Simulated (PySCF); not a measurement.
Ga(Cl)3(OH2) (Cl3GaH2O), SMILES O.[Ga]([Cl])([Cl])[Cl] (of its parts, which are bonded in the computed structure), neutral, multiplicity 1.

The structure is a stationary point at B3LYP-D3(BJ)/def2-SVP. The structure was generated by enumeration; whether it is a known compound was not checked.

Method: PySCF with C-PCM-M06-2X/def2-SVP.

The values are the electrostatic part of the solvation free energy, E(continuum) − E(gas) at the gas-phase geometry, in a cavity of scaled van der Waals radii (PySCF's table); cavitation and dispersion terms are not included. A continuum can't describe solvent molecules that bind to the metal. In vacuum the orbital gap is 10.19 eV. The dipole moment in vacuum is 4.64 D.

Computed values in water (ε = 78.36), methanol (ε = 32.61), toluene (ε = 2.37):
```
solvent       ε  ΔG(elec) (kcal/mol)  dipole (D)  gap (eV)
--------  -----  -------------------  ----------  --------
water     78.36                -13.4        5.62     10.55
methanol  32.61                -13.1        5.60     10.55
toluene    2.37                 -7.5        5.17     10.46
```
